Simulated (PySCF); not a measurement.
Give a GFN2-xTB geometry of `C1C(C=1)CS(=O)(=O)C`.

```xyz
16
C5H8O2S angstrom
C     -2.007    0.582    0.367
S     -1.087   -0.803   -0.371
O     -0.657   -0.402   -1.684
O     -1.897   -1.987   -0.268
C      0.382   -1.001    0.700
C      1.130    0.303    0.781
C      1.574    0.969   -0.492
C      2.516    0.423    0.215
H     -1.369    1.455    0.366
H     -2.298    0.297    1.369
H     -2.881    0.749   -0.249
H      0.968   -1.782    0.220
H      0.014   -1.353    1.659
H      0.845    0.924    1.627
H      1.227    1.468   -1.361
H      3.533    0.167    0.376
```

Any rigid rotation of these coordinates is as good. Atoms count from 1 in this order. Of the pairs four or more bonds apart, O3···C7 is among the closest relative to their van der Waals radii: 2.88 Å, 89 % of the sum of Bondi's values. The 4 C–C bonds span 1.298 Å (C7=C8, drawn double) to 1.506 Å (C5–C6, drawn single), a spread of 0.208 Å. The 3-membered ring C6–C7–C8 has internal angles of 51.2° to 64.5°. S2 (sulfonyl sulfur) is distorted tetrahedral (angles from 104.5° to 117.6°).

Bonds between heavy atoms (Å): C1–S2 1.819, S2=O3 1.438, S2=O4 1.438, S2–C5 1.829, C5–C6 1.506, C6–C7 1.504, C7=C8 1.298, C6–C8 1.501.

Computed geometry: GFN2-xTB, gas phase.

Point group: C1 (no symmetry element, even within 0.4 Å). GFN2-xTB frequencies: not computed here. The numbers are those of one conformer (C1–S2–C5–C6 -56°, S2–C5–C6–C7 -55°).

Timing: the PBE0/pcSseg-1 NMR shielding run behind this (16 atoms in its input) took 54 s on one thread (processor not recorded).
